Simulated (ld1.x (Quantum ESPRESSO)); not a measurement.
# Logarithmic derivatives: Pb, PAW

```
Element                 : Pb (Z = 82)
Generator               : ld1.x (Quantum ESPRESSO) 7.5
Type                    : PAW
Functional              : PBE
Relativity              : scalar-relativistic
Frozen core             : [Kr] 4d10 4f14
Valence charge          : 22
Reference configuration : 5s2 5p6 5d10 6s1 6p0 (charge +3)
Partial waves           : 5s (bound): rcut 1.60, rcutus 1.70 bohr; 6s (bound): rcut 1.60, rcutus 1.70 bohr; 5p (bound): rcut 1.50, rcutus 1.70 bohr; 6p (bound, empty): rcut 1.50, rcutus 1.70 bohr; 5d (bound): rcut 1.10, rcutus 1.30 bohr; 5d channel at -2.6 Ry: rcut 1.10, rcutus 1.30 bohr
Local potential         : all-electron potential smoothed inside 1.45 bohr (lloc = -1)
Core correction         : Bessel-smoothed model core inside 0.75 bohr
Augmentation charge     : BESSEL, radius 1.05 bohr
```

The phase is arctan(r·u′/u) with u = r·R(r), unwrapped; energies in Ry, scanned from -15 to 5 Ry. A pole is an energy at which the radial function vanishes at the test radius. The pseudo phase is shifted by a multiple of π to meet the all-electron one at the reference energy, and phase errors are pseudo minus all-electron; the curves can meet again beyond the range given. Levels narrower than the energy grid can be missing from the lists of poles.

```json
{"channel": "s", "radius (bohr)": "1.84", "reference energy (Ry)": "-2.76", "poles, all-electron": "-12.59, 3.65", "poles, pseudo": "-12.59, 2.38", "unbroken range about the reference energy with phases within 0.05 rad": "below 2.3", "phase error 1 Ry above the reference energy (rad)": "-0.008"}
{"channel": "p", "radius (bohr)": "1.84", "reference energy (Ry)": "-1.92", "poles, all-electron": "-8.08", "poles, pseudo": "-8.09", "unbroken range about the reference energy with phases within 0.05 rad": "the whole range", "phase error 1 Ry above the reference energy (rad)": "-0.002"}
{"channel": "d", "radius (bohr)": "1.84", "reference energy (Ry)": "-3.63", "poles, all-electron": "-2.48", "poles, pseudo": "-2.48", "unbroken range about the reference energy with phases within 0.05 rad": "the whole range", "phase error 1 Ry above the reference energy (rad)": "+0.000"}
```

The ghost test of this file was not conclusive. Its overlap operator is not positive definite in a basis up to 400 Ry (lowest eigenvalue p -0.13), so the file is unfit for use: the generalised eigenproblem breaks down once the basis is large enough, and its test numbers describe a broken file.

Phases in the p channel:

| E (Ry) | all-electron | pseudo |
| --- | --- | --- |
| -15.00 | 1.401 | 1.395 |
| -14.52 | 1.397 | 1.391 |
| -14.04 | 1.391 | 1.387 |
| -13.56 | 1.386 | 1.382 |
| -13.08 | 1.379 | 1.375 |
| -12.60 | 1.372 | 1.368 |
| -12.12 | 1.363 | 1.360 |
| -11.64 | 1.353 | 1.349 |
| -11.16 | 1.339 | 1.336 |
| -10.68 | 1.321 | 1.318 |
| -10.20 | 1.295 | 1.292 |
| -9.72 | 1.248 | 1.244 |
| -9.24 | 1.132 | 1.128 |
| -8.76 | 0.276 | 0.265 |
| -8.28 | -1.469 | -1.469 |
| -7.80 | -1.645 | -1.645 |
| -7.32 | -1.706 | -1.707 |
| -6.84 | -1.742 | -1.743 |
| -6.36 | -1.770 | -1.771 |
| -5.88 | -1.794 | -1.795 |
| -5.40 | -1.817 | -1.818 |
| -4.92 | -1.843 | -1.843 |
| -4.44 | -1.870 | -1.871 |
| -3.96 | -1.903 | -1.903 |
| -3.48 | -1.942 | -1.943 |
| -3.00 | -1.992 | -1.992 |
| -2.52 | -2.058 | -2.058 |
| -2.04 | -2.149 | -2.149 |
| -1.56 | -2.283 | -2.283 |
| -1.08 | -2.490 | -2.491 |
| -0.60 | -2.815 | -2.818 |
| -0.12 | -3.261 | -3.268 |
| 0.36 | -3.697 | -3.707 |
| 0.84 | -4.007 | -4.016 |
| 1.32 | -4.204 | -4.212 |
| 1.80 | -4.332 | -4.339 |
| 2.28 | -4.420 | -4.426 |
| 2.76 | -4.483 | -4.489 |
| 3.24 | -4.531 | -4.536 |
| 3.72 | -4.569 | -4.573 |
| 4.20 | -4.599 | -4.603 |
| 4.68 | -4.625 | -4.628 |

The run behind this needed 1.3 s of wall time on one thread (processor not recorded).
